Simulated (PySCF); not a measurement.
Results of a calculation; reference values are marked as such.
# CH7GeOSSi

CH7GeOSSi is a small molecule (built as: Ge site whose three back bonds go to H, SSiH3, OCH3), neutral, doublet. The structure, one conformer, was relaxed in the gas phase by PBE0-D3(BJ)/def2-SVP. No frequency run checks that it is a minimum.

SMILES: C[O][GeH][S][SiH3]

```xyz
12

Ge   -0.015    0.470   -1.823
S     0.265   -1.653   -1.128
Si    1.527   -1.354    0.590
O    -1.245    1.294   -0.825
C    -1.297    1.190    0.570
H    -0.696    0.387   -3.217
H     2.185   -0.014    0.513
H     0.738   -1.430    1.854
H     2.561   -2.428    0.599
H    -2.244    1.633    0.914
H    -1.268    0.139    0.911
H    -0.471    1.737    1.061
```
(Å; atoms numbered from 1)

EPR values by unrestricted B3LYP, IGLO-III on C O S Si, def2-TZVP-core on Ge, pcH-1 on H (-core: s and p functions uncontracted, three tight s functions added).

**Question.** Predict g and the largest hyperfine couplings. Where does the spin sit?

**Answer.** g = 1.9996, 2.0027, 2.0083. The spin sits on Ge1 (63 %, bonded to 1 O + 1 S + 1 H) by Mulliken populations.
```csv
atom,isotope,isotropic (MHz),"dipolar, principal values (MHz)"
Ge1,73Ge,-305.2,"-48.0, 23.9, 24.1"
H6,1H,208.4,"-4.0, -0.1, 4.1"
O4,17O,-22.3,"-50.9, 25.0, 25.9"
S2,33S,-0.6,"-16.0, -14.9, 30.9"
Si3,29Si,-24.5,"-2.8, 1.2, 1.6"
H12,1H,12.5,"-2.6, -1.6, 4.1"
```

**Question.** How do the isotropic couplings move with BHandHLYP?

**Answer.** Ge1 -305.2 to -329.0 MHz, H6 208.4 to 208.1 MHz, O4 -22.3 to -29.1 MHz, S2 -0.6 to 0.3 MHz.

Hyperfine couplings lack scalar relativity, which matters from Cu on.

Cost: of two timed runs behind this (inputs of 12 atoms), the shorter took 3.2 min of wall time and the longer 3.7 min, on one thread of Arm Neoverse V1. The hosts were shared with other jobs, which can slow a run.
